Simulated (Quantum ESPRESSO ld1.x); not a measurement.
ld1.x (Quantum ESPRESSO 7.5) input

```
 &input
    zed=101.0,
    iswitch=1,
    rel=2,
    dft='PBESOL',
    config='[Rn] 5f11.5 6d1.5 7s2',
    rel_dist='energy',
    lsmall=.true.,
    prefix='ld1',
    max_out_wfc=37,
    file_charge='ld1.rho',
 /
```

Command: `OMP_NUM_THREADS=1 ld1.x < ld1.in > ld1.out`

It prints (banner and zero overlaps left out):

```
     Program LD1 v.7.5 starts

 classical turning point too close to mesh           7           0          -1
     --------------------------- All-electron run ----------------------------

     dirac relativistic calculation

     atomic number is101.00
     dft =PBESOL   lsd =0 sic =0 latt =0  beta=0.20 tr2=1.0E-14
     Exchange-correlation= PBESOL
                           (   1   4  10   8   0   0   0)
     mesh =2153 r(mesh) =  99.57185 a.u. xmin = -8.00 dx = 0.00800
     1 Ry =  13.60569312 eV, c = 137.03599908

     n l j   nl                  e(Ry)          e(Ha)          e(eV)
     Spin orbit split results
     1 0 0.5 1S 1( 2.00)    -10745.8131     -5372.9065   -146204.2351
     2 0 0.5 2S 1( 2.00)     -2082.1576     -1041.0788    -28329.1976
     2 1 0.5 2P 1( 2.00)     -2012.2573     -1006.1287    -27378.1557
     2 1 1.5 2P 1( 4.00)     -1558.9999      -779.5000    -21211.2743
     3 0 0.5 3S 1( 2.00)      -540.8987      -270.4493     -7359.3016
     3 1 0.5 3P 1( 2.00)      -509.4002      -254.7001     -6930.7426
     3 1 1.5 3P 1( 4.00)      -402.4127      -201.2064     -5475.1040
     4 0 0.5 4S 1( 2.00)      -145.2456       -72.6228     -1976.1666
     4 1 0.5 4P 1( 2.00)      -130.7344       -65.3672     -1778.7326
     4 1 1.5 4P 1( 4.00)      -101.5504       -50.7752     -1381.6631
     3 2 1.5 3D 1( 4.00)      -354.9770      -177.4885     -4829.7078
     3 2 2.5 3D 1( 6.00)      -334.6282      -167.3141     -4552.8479
     5 0 0.5 5S 1( 2.00)       -33.8985       -16.9493      -461.2132
     5 1 0.5 5P 1( 2.00)       -27.8961       -13.9480      -379.5452
     5 1 1.5 5P 1( 4.00)       -20.2447       -10.1223      -275.4430
     4 2 1.5 4D 1( 4.00)       -79.2594       -39.6297     -1078.3795
     4 2 2.5 4D 1( 6.00)       -74.1214       -37.0607     -1008.4729
     6 0 0.5 6S 1( 2.00)        -4.9664        -2.4832       -67.5715
     5 2 1.5 5D 1( 4.00)       -11.6112        -5.8056      -157.9789
     5 2 2.5 5D 1( 6.00)       -10.4825        -5.2412      -142.6215
     4 3 2.5 4F 1( 6.00)       -44.7386       -22.3693      -608.7003
     4 3 3.5 4F 1( 8.00)       -43.3026       -21.6513      -589.1612
     6 1 0.5 6P 1( 2.00)        -3.1460        -1.5730       -42.8032
     6 1 1.5 6P 1( 4.00)        -1.9193        -0.9596       -26.1128
     5 3 2.5 5F 1( 6.00)        -0.9722        -0.4861       -13.2277
     5 3 3.5 5F 1( 5.50)        -0.8034        -0.4017       -10.9311
     6 2 1.5 6D 1( 1.50)        -0.1656        -0.0828        -2.2533
     6 2 2.5 6D 1( 0.00)        -0.1137        -0.0569        -1.5472
     7 0 0.5 7S 1( 2.00)        -0.3773        -0.1886        -5.1333
     Averaged results
     1 0     1S 1( 2.00)    -10745.8131     -5372.9065   -146204.2351
     2 0     2S 1( 2.00)     -2082.1576     -1041.0788    -28329.1976
     2 1     2P 1( 6.00)     -1710.0857      -855.0429    -23266.9014
     3 0     3S 1( 2.00)      -540.8987      -270.4493     -7359.3016
     3 1     3P 1( 6.00)      -438.0752      -219.0376     -5960.3169
     4 0     4S 1( 2.00)      -145.2456       -72.6228     -1976.1666
     4 1     4P 1( 6.00)      -111.2784       -55.6392     -1514.0196
     3 2     3D 1(10.00)      -342.7677      -171.3838     -4663.5919
     5 0     5S 1( 2.00)       -33.8985       -16.9493      -461.2132
     5 1     5P 1( 6.00)       -22.7951       -11.3976      -310.1438
     4 2     4D 1(10.00)       -76.1766       -38.0883     -1036.4355
     6 0     6S 1( 2.00)        -4.9664        -2.4832       -67.5715
     5 2     5D 1(10.00)       -10.9340        -5.4670      -148.7645
     4 3     4F 1(14.00)       -43.9180       -21.9590      -597.5351
     6 1     6P 1( 6.00)        -2.3282        -1.1641       -31.6763
     5 3     5F 1(11.50)        -0.8758        -0.4379       -11.9153
     6 2     6D 1( 1.50)        -0.1345        -0.0672        -1.8296
     7 0     7S 1( 2.00)        -0.3773        -0.1886        -5.1333

     final scf error:  7.8E-15 reached in  36 iterations

     Etot =  -71698.704074 Ry,  -35849.352037 Ha, -975510.564942 eV

     Ekin =   93738.011441 Ry,   46869.005721 Ha, 1275370.617627 eV
     Encl = -190627.447495 Ry,  -95313.723748 Ha,-2593618.551443 eV
     Eh   =   26318.474443 Ry,   13159.237222 Ha,  358081.086740 eV
     Exc  =   -1127.742462 Ry,    -563.871231 Ha,  -15343.717866 eV
```

Run on one thread of a shared host, so times are rough (Intel(R) Xeon(R) Processor @ 2.60GHz): 0.99 s of CPU time, 2.7 s wall, 36 iterations on 2153 mesh points.
